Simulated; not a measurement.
The numbers below are computed, except where a source is named.
Question: These are the eigenvalues of the occupied orbitals of an atom or ion with whole-number occupations (Ry). Level of theory: scalar-relativistic Kohn-Sham, Wu-Cohen GGA, spin-polarised, spherical densities, finite nucleus; Fermi nuclear charge, rms radius of each element as measured or else 0.836 A^(1/3) + 0.57 fm (a radial shooting solver on a logarithmic mesh with Libxc functionals).

1s up: -16366.97
1s down: -16366.97
2s up: -3427.369
2s down: -3427.368
2p up: -2465.826
2p down: -2465.824
3s up: -932.0740
3s down: -932.0724
3p up: -677.5397
3p down: -677.5381
3d up: -540.2849
3d down: -540.2836
4s up: -275.0708
4s down: -275.0689
4p up: -192.9340
4p down: -192.9321
4d up: -140.8716
4d down: -140.8697
4f up: -94.77319
4f down: -94.77127
5s up: -76.65114
5s down: -76.64753
5p up: -48.90555
5p down: -48.90215
5d up: -29.52302
5d down: -29.51904
6s up: -17.03148
6s down: -17.02309
5f up: -12.11464
5f down: -12.10948
6p up: -8.95911
6p down: -8.94899
6d up: -3.37881
6d down: -3.35239
7s up: -2.75894
7s down: -2.68796
7p up: -1.15110
7p down: -1.03963
6f up: -0.03793

Which element is it, and in what charge state? The configuration may be excited. Open shells, if any, are filled with parallel spins first.

Answer: Z = 118, oganesson, charge 0: Og in [Rn] 5f14 6d10 7s2 7p4 6f2. The list shows which subshells hold electrons but not how many an open one holds; the 1s level, -8183.5 hartree, gives Z - s = 127.9 by -(Z - s)^2/2, which with screening and relativity narrows Z to a few neighbours, and the depths of the outer levels then fix element, charge and occupations together.

Timing: the calculation behind this took 0.55 s (wall time) on one thread (processor not recorded).
